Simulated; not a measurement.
The numbers below are computed, except where a source is named.
All-electron atom: Lr93+ in [Ne].

Level of theory: non-relativistic Kohn-Sham, TPSS, spin-polarised, spherical densities, point nucleus; meta-GGA in the generalised Kohn-Sham scheme; relativity is left out, which matters for an element this heavy (a radial shooting solver on a logarithmic mesh with Libxc functionals).

Energy parts (eV):
| part | energy |
|---|---|
| total | -553211.64 |
| kinetic | 553199.33 |
| electron-nucleus | -1130143.42 |
| Hartree | 28490.90 |
| exchange-correlation | -4758.46 |

Orbitals (lengths in bohr, moments of r in powers of bohr; <r^-3> diverges for s and p1/2):
| orbital | occ. | eigenvalue (eV) | <r^4> | <r^-3> | <1/r> |
|---|---|---|---|---|---|
| 1s | 2 | -137028.1 | 2.068e-07 | - | 102.5 |
| 2s | 2 | -31907.41 | 0.00002955 | - | 24.80 |
| 2p | 6 | -31395.07 | 0.00001805 | 41190 | 24.77 |

The highest occupied level is 2p at -31395 eV. The electron density at the nucleus is 7.695e+05 e/bohr^3. Virial ratio -V/T = 2.00002. The density falls to 0.001 e/bohr^3 at r = 0.24 bohr. Summed over all electrons, <r^2> = 0.02759 bohr^2, which gives a Langevin (diamagnetic) susceptibility term of -0.0219 x 10^-6 cm^3/mol.

The calculation behind this took 0.05 s (wall time) on one thread (processor not recorded).
